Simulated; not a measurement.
Problem. Spin polarisation of the 6s1 shell in the ytterbium ion Yb+. Start: [Xe] 4f14 6s(up 0.5, down 0.5); electrons of 6s are moved from spin down to spin up, other shells keep equal spins. All-electron calculation, scalar-relativistic Kohn-Sham, PBE, spin-polarised, spherical densities, finite nucleus; Fermi nuclear charge, rms radius of each element as measured or else 0.836 A^(1/3) + 0.57 fm. Program: a radial shooting solver on a logarithmic mesh with Libxc functionals. Estimate the energy gained and the exchange splitting at a moment of 1 Bohr magnetons.

Solution. At moment 1 the spin-polarisation energy is -0.195 eV and the 6s exchange splitting 0.907 eV, that is 0.907 eV per Bohr magneton; E = -I m^2/4 would give I = 0.780 eV.

Run times: of two timed runs behind this, the shorter took 0.26 s of wall time and the longer 0.28 s, on one thread (processor not recorded).
